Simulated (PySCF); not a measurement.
PySCF was given this input:
```python
from pyscf import gto, scf, dft

mol = gto.M(
    atom='''
C     2.560674   -0.007758   -0.238388
C     1.106354    0.249564   -0.581266
S     0.038049   -0.224781    0.829016
C    -1.553893    0.475589    0.276743
C    -2.192962   -0.315920   -0.848776
H     2.850209    0.567661    0.637580
H     3.196552    0.277998   -1.074003
H     2.716776   -1.061996   -0.022780
H     0.930353    1.308383   -0.777189
H     0.803100   -0.338536   -1.448012
H    -1.375110    1.512437   -0.011201
H    -2.182656    0.457998    1.166380
H    -2.314895   -1.355578   -0.554183
H    -1.582153   -0.278953   -1.748084
H    -3.171995    0.098226   -1.082633
''',
    basis='6-31g',
    charge=1,
    spin=3,
    verbose=4,
)

mf = dft.UKS(mol)
mf.xc = 'tpss'
mf.kernel()
```

Task: What does this run give for the nuclear repulsion energy, total energy, HOMO energy, <S^2>, Mulliken (on the basis functions themselves) charges in atom order, number of basis functions?

Result: 
```json
{
 "nuclear_repulsion_energy": "236.1552 Eh",
 "total_energy": "-556.0302 Eh",
 "HOMO energy": "-6.11 eV",
 "<S^2>": "3.753",
 "Mulliken (on the basis functions themselves) charges in atom order": "C1 -0.42, C2 -0.63, S3 0.62, C4 -0.60, C5 -0.45, H6 0.22, H7 0.25, H8 0.22, H9 0.27, H10 0.28, H11 0.27, H12 0.29, H13 0.23, H14 0.20, H15 0.25",
 "number_of_basis_functions": "69"
}
```

The input sets a quartet (`spin=3`), an excited spin state of the diethyl sulfide cation, whose ground state is a doublet. The HOMO is the highest occupied spin-up level and lies above empty spin-down levels. The SCF solution isn't shown to be the lowest quartet.
